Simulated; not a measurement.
A short molecular-dynamics run on `O=C=[N][Sn]([F])([F])[F]`.

```yaml
crystal:
  periodic: [false, false, false]
  atoms:
    - {symbol: O, position_ang: [0.618670, 2.754348, 1.113592]}
    - {symbol: C, position_ang: [0.293537, 1.880515, 0.427812]}
    - {symbol: N, position_ang: [-0.069225, 1.032311, -0.356300]}
    - {symbol: Sn, position_ang: [-0.165015, -0.927034, -0.306470]}
    - {symbol: F, position_ang: [-1.362971, -1.542817, 1.008825]}
    - {symbol: F, position_ang: [1.512274, -1.710465, 0.037396]}
    - {symbol: F, position_ang: [-0.766069, -1.554858, -1.970456]}
basis:
  gaussian: {orbitals: def2-SVP}
hamiltonian: {xc: {name: revPBE}, dispersion: d3bj}
md: {timestep: 2 fs, n_steps: 20, ensemble: nvt_nose_hoover, temperature: 1500, initial_velocities: maxwell_boltzmann, seed: 483}
```

```sh
$ dft run in.yaml --threads 4 --pin off --events-out ev --progress --plain --max-ram 10444MiB
```

```csv
step,time (fs),potential energy (eV),kinetic (eV),T (K),conserved (eV)
0,0.0,-18545.6468,0.9695,1500,-18544.6774
1,2.0,-18545.6176,0.9438,1460,-18544.6738
2,4.0,-18545.5187,0.8500,1315,-18544.6688
3,6.0,-18545.4266,0.7590,1174,-18544.6677
4,8.0,-18545.3628,0.6972,1079,-18544.6659
5,10.0,-18545.3533,0.6898,1067,-18544.6642
6,12.0,-18545.4212,0.7559,1170,-18544.6666
7,14.0,-18545.5262,0.8547,1322,-18544.6735
8,16.0,-18545.5658,0.8929,1382,-18544.6757
9,18.0,-18545.5099,0.8446,1307,-18544.6691
10,20.0,-18545.4435,0.7801,1207,-18544.6682
11,22.0,-18545.3800,0.7146,1106,-18544.6712
12,24.0,-18545.2822,0.6219,962,-18544.6673
13,26.0,-18545.1945,0.5349,828,-18544.6676
14,28.0,-18545.1134,0.4522,700,-18544.6703
15,30.0,-18545.0017,0.3443,533,-18544.6675
16,32.0,-18544.8952,0.2429,376,-18544.6635
17,34.0,-18544.8525,0.2011,311,-18544.6633
18,36.0,-18544.8764,0.2225,344,-18544.6668
19,38.0,-18544.9175,0.2625,406,-18544.6691
20,40.0,-18544.9450,0.2938,455,-18544.6670
```

Velocities are drawn at the set temperature; a run this short doesn't reach equilibrium.

Frames (Å, forces in eV/Å):

```xyz
7
time=0.0 fs
O     0.619    2.754    1.114    0.639    1.741    1.343
C     0.294    1.881    0.428   -0.055   -0.283   -0.096
N    -0.069    1.032   -0.356   -0.494   -0.247   -1.202
Sn   -0.165   -0.927   -0.306    0.024    0.555   -0.026
F    -1.363   -1.543    1.009   -1.049   -0.527    1.158
F     1.512   -1.710    0.037    1.471   -0.672    0.305
F    -0.766   -1.555   -1.970   -0.536   -0.568   -1.482
7
time=2.0 fs
O     0.629    2.776    1.136   -0.242   -0.521   -0.501
C     0.294    1.887    0.423    0.812    1.914    1.744
N    -0.059    1.037   -0.360   -0.509   -0.292   -1.204
Sn   -0.165   -0.928   -0.308   -1.441    0.916    0.030
F    -1.365   -1.550    1.029   -0.707   -0.322    0.759
F     1.480   -1.697    0.020    2.608   -1.187    0.542
F    -0.745   -1.578   -1.976   -0.522   -0.509   -1.371
7
time=4.0 fs
O     0.639    2.796    1.158   -0.756   -1.776   -1.594
C     0.297    1.900    0.424    1.023    2.354    2.183
N    -0.050    1.040   -0.367   -0.240    0.417   -0.575
Sn   -0.166   -0.929   -0.310   -2.891    1.236    0.035
F    -1.369   -1.558    1.050   -0.368   -0.124    0.355
F     1.453   -1.687    0.004    3.712   -1.693    0.763
F    -0.726   -1.601   -1.984   -0.480   -0.414   -1.167
7
time=6.0 fs
O     0.647    2.812    1.176   -0.877   -1.994   -1.863
C     0.303    1.920    0.432    0.645    1.198    1.324
N    -0.042    1.045   -0.376    0.215    1.633    0.507
Sn   -0.168   -0.930   -0.312   -4.078    1.495    0.022
F    -1.373   -1.567    1.072   -0.062    0.052   -0.023
F     1.434   -1.680   -0.010    4.578   -2.095    0.927
F    -0.707   -1.626   -1.994   -0.421   -0.289   -0.894
7
time=8.0 fs
O     0.652    2.823    1.189   -0.705   -1.472   -1.506
C     0.312    1.945    0.444    0.041   -0.567   -0.045
N    -0.034    1.054   -0.383    0.595    2.611    1.467
Sn   -0.171   -0.930   -0.313   -4.767    1.653    0.022
F    -1.377   -1.575    1.094    0.200    0.202   -0.357
F     1.424   -1.677   -0.023    4.990   -2.288    0.997
F    -0.689   -1.651   -2.006   -0.354   -0.139   -0.577
7
time=10.0 fs
O     0.656    2.831    1.199   -0.399   -0.637   -0.847
C     0.320    1.967    0.456   -0.466   -2.025   -1.195
N    -0.023    1.071   -0.387    0.738    2.843    1.916
Sn   -0.176   -0.930   -0.315   -4.828    1.666    0.051
F    -1.381   -1.583    1.116    0.414    0.331   -0.644
F     1.424   -1.678   -0.033    4.829   -2.208    0.959
F    -0.672   -1.676   -2.020   -0.287    0.030   -0.240
7
time=12.0 fs
O     0.660    2.837    1.206   -0.163   -0.022   -0.325
C     0.327    1.983    0.464   -0.621   -2.463   -1.537
N    -0.011    1.095   -0.385    0.595    2.187    1.721
Sn   -0.182   -0.929   -0.317   -4.300    1.517    0.100
F    -1.384   -1.590    1.136    0.581    0.443   -0.883
F     1.433   -1.684   -0.042    4.136   -1.869    0.831
F    -0.656   -1.702   -2.034   -0.228    0.209    0.095
7
time=14.0 fs
O     0.662    2.843    1.213   -0.123    0.054   -0.226
C     0.332    1.991    0.467   -0.293   -1.540   -0.737
N     0.003    1.125   -0.378    0.166    0.699    0.828
Sn   -0.190   -0.928   -0.318   -3.361    1.220    0.151
F    -1.386   -1.597    1.154    0.704    0.538   -1.076
F     1.452   -1.694   -0.049    3.088   -1.357    0.652
F    -0.640   -1.727   -2.047   -0.182    0.386    0.408
7
time=16.0 fs
O     0.665    2.849    1.219   -0.194   -0.183   -0.371
C     0.337    1.994    0.468    0.358    0.287    0.884
N     0.018    1.158   -0.369   -0.471   -1.308   -0.634
Sn   -0.199   -0.926   -0.320   -2.240    0.822    0.192
F    -1.387   -1.602    1.170    0.785    0.614   -1.219
F     1.476   -1.707   -0.055    1.914   -0.786    0.464
F    -0.624   -1.751   -2.060   -0.152    0.553    0.685
7
time=18.0 fs
O     0.667    2.855    1.224   -0.172   -0.189   -0.311
C     0.342    1.998    0.471    0.842    1.678    2.173
N     0.031    1.186   -0.362   -1.030   -2.994   -1.982
Sn   -0.209   -0.924   -0.322   -1.123    0.394    0.221
F    -1.386   -1.606    1.184    0.823    0.664   -1.313
F     1.505   -1.722   -0.059    0.800   -0.251    0.295
F    -0.609   -1.774   -2.072   -0.139    0.698    0.917
7
time=20.0 fs
O     0.668    2.860    1.229    0.069    0.394    0.250
C     0.350    2.007    0.482    0.657    1.274    1.828
N     0.041    1.207   -0.360   -1.141   -3.367   -2.220
Sn   -0.218   -0.921   -0.323   -0.121    0.002    0.240
F    -1.383   -1.609    1.195    0.823    0.685   -1.360
F     1.535   -1.736   -0.063   -0.146    0.195    0.162
F    -0.594   -1.796   -2.081   -0.142    0.817    1.100
7
time=22.0 fs
O     0.670    2.866    1.234    0.455    1.390    1.143
C     0.360    2.021    0.498   -0.118   -0.722   -0.041
N     0.048    1.218   -0.365   -0.801   -2.471   -1.282
Sn   -0.228   -0.919   -0.324    0.727   -0.328    0.245
F    -1.379   -1.610    1.203    0.790    0.681   -1.365
F     1.565   -1.751   -0.067   -0.894    0.539    0.064
F    -0.579   -1.816   -2.089   -0.158    0.910    1.236
7
time=24.0 fs
O     0.673    2.876    1.242    0.663    1.931    1.620
C     0.370    2.032    0.515   -0.804   -2.469   -1.758
N     0.053    1.222   -0.372   -0.363   -1.286   -0.081
Sn   -0.238   -0.917   -0.326    1.417   -0.613    0.224
F    -1.373   -1.610    1.209    0.731    0.661   -1.332
F     1.593   -1.764   -0.071   -1.460    0.796   -0.002
F    -0.564   -1.834   -2.093   -0.184    0.982    1.329
7
time=26.0 fs
O     0.677    2.890    1.254    0.412    1.180    0.994
C     0.377    2.035    0.526   -0.865   -2.466   -1.962
N     0.057    1.223   -0.381   -0.075   -0.499    0.729
Sn   -0.247   -0.915   -0.327    1.968   -0.868    0.167
F    -1.365   -1.608    1.212    0.652    0.631   -1.268
F     1.618   -1.776   -0.074   -1.873    0.986   -0.044
F    -0.550   -1.850   -2.096   -0.219    1.035    1.383
7
time=28.0 fs
O     0.683    2.907    1.268   -0.155   -0.518   -0.404
C     0.381    2.030    0.530   -0.424   -1.012   -0.909
N     0.061    1.223   -0.387    0.038   -0.182    1.077
Sn   -0.256   -0.914   -0.328    2.415   -1.076    0.079
F    -1.356   -1.605    1.212    0.554    0.592   -1.173
F     1.639   -1.786   -0.078   -2.169    1.127   -0.067
F    -0.536   -1.864   -2.095   -0.259    1.069    1.398
7
time=30.0 fs
O     0.688    2.923    1.282   -0.673   -2.130   -1.701
C     0.384    2.022    0.532    0.073    0.625    0.324
N     0.065    1.222   -0.390    0.051   -0.134    1.149
Sn   -0.264   -0.912   -0.329    2.792   -1.207   -0.025
F    -1.346   -1.602    1.210    0.434    0.538   -1.041
F     1.656   -1.793   -0.082   -2.372    1.225   -0.077
F    -0.523   -1.876   -2.092   -0.304    1.082    1.372
7
time=32.0 fs
O     0.691    2.934    1.291   -0.945   -3.042   -2.409
C     0.388    2.016    0.534    0.334    1.570    1.007
N     0.069    1.220   -0.390    0.049   -0.118    1.173
Sn   -0.271   -0.912   -0.331    3.128   -1.235   -0.128
F    -1.335   -1.596    1.205    0.289    0.465   -0.871
F     1.668   -1.798   -0.086   -2.501    1.288   -0.078
F    -0.511   -1.886   -2.085   -0.354    1.071    1.306
7
time=34.0 fs
O     0.692    2.937    1.294   -0.942   -3.121   -2.439
C     0.392    2.016    0.540    0.276    1.545    0.909
N     0.073    1.219   -0.386    0.083   -0.003    1.287
Sn   -0.277   -0.911   -0.332    3.443   -1.148   -0.217
F    -1.324   -1.590    1.199    0.121    0.370   -0.661
F     1.675   -1.801   -0.090   -2.574    1.321   -0.073
F    -0.499   -1.893   -2.076   -0.408    1.035    1.195
7
time=36.0 fs
O     0.691    2.933    1.292   -0.678   -2.377   -1.817
C     0.397    2.020    0.549   -0.072    0.597    0.094
N     0.078    1.217   -0.380    0.139    0.173    1.448
Sn   -0.282   -0.911   -0.333    3.744   -0.949   -0.285
F    -1.312   -1.584    1.192   -0.068    0.255   -0.416
F     1.677   -1.801   -0.094   -2.599    1.329   -0.062
F    -0.488   -1.899   -2.065   -0.466    0.972    1.039
7
time=38.0 fs
O     0.688    2.923    1.285   -0.204   -0.945   -0.653
C     0.402    2.026    0.558   -0.590   -0.949   -1.133
N     0.083    1.215   -0.369    0.149    0.228    1.471
Sn   -0.285   -0.911   -0.334    4.023   -0.659   -0.329
F    -1.300   -1.576    1.184   -0.270    0.128   -0.145
F     1.673   -1.798   -0.099   -2.581    1.317   -0.046
F    -0.477   -1.903   -2.051   -0.526    0.879    0.834
7
time=40.0 fs
O     0.685    2.911    1.277    0.306    0.632    0.624
C     0.405    2.029    0.563   -1.010   -2.299   -2.107
N     0.088    1.215   -0.354    0.029   -0.069    1.137
Sn   -0.288   -0.912   -0.336    4.262   -0.313   -0.346
F    -1.289   -1.569    1.175   -0.475   -0.001    0.137
F     1.665   -1.792   -0.104   -2.522    1.290   -0.026
F    -0.468   -1.904   -2.036   -0.589    0.758    0.581
```

Run time 21 s (4 threads of an Arm Neoverse V2 on a shared host); peak host memory 0.15 GiB.
